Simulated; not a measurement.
Values are calculated unless marked as measured or tabulated.
Ru XXII, 23 electrons, occupied as [Ar] 3d5 (the NIST ground configuration).

Code: a radial shooting solver on a logarithmic mesh with Libxc functionals. Model: Dirac Kohn-Sham, HCTH/407, spin-unpolarised, spherical densities, point nucleus; open shells fill j = l - 1/2 first.

Energy parts (eV):
total: -116826.724
kinetic: 121847.517
electron-nucleus: -264906.201
Hartree: 29236.102
exchange-correlation: -3004.142

Orbitals (lengths in bohr, moments of r in powers of bohr; <r^-3> diverges for s and p1/2; r(max) is where P^2 peaks):
orbital	occ.	eigenvalue (eV)	<r^-3>	r(max)
1s1/2	2	-22682.53	-	0.02173
2s1/2	2	-3908.879	-	0.1229
2p1/2	2	-3675.121	-	0.09532
2p3/2	4	-3543.322	2821	0.09929
3s1/2	2	-1217.341	-	0.3502
3p1/2	2	-1128.500	-	0.3349
3p3/2	4	-1102.319	569.8	0.3432
3d3/2	4	-953.1133	89.72	0.2792
3d5/2	1	-947.5662	85.30	0.2815
4s1/2	0	-566.8277	-	0.7633
4p1/2	0	-532.1779	-	0.7686
4p3/2	0	-524.1476	176.0	0.7820

The highest occupied level is 3d5/2 at -947.57 eV. The density falls to 0.001 e/bohr^3 at r = 1.13 bohr.

Run time: the calculation behind this took 0.12 s (wall time) on one thread (processor not recorded).
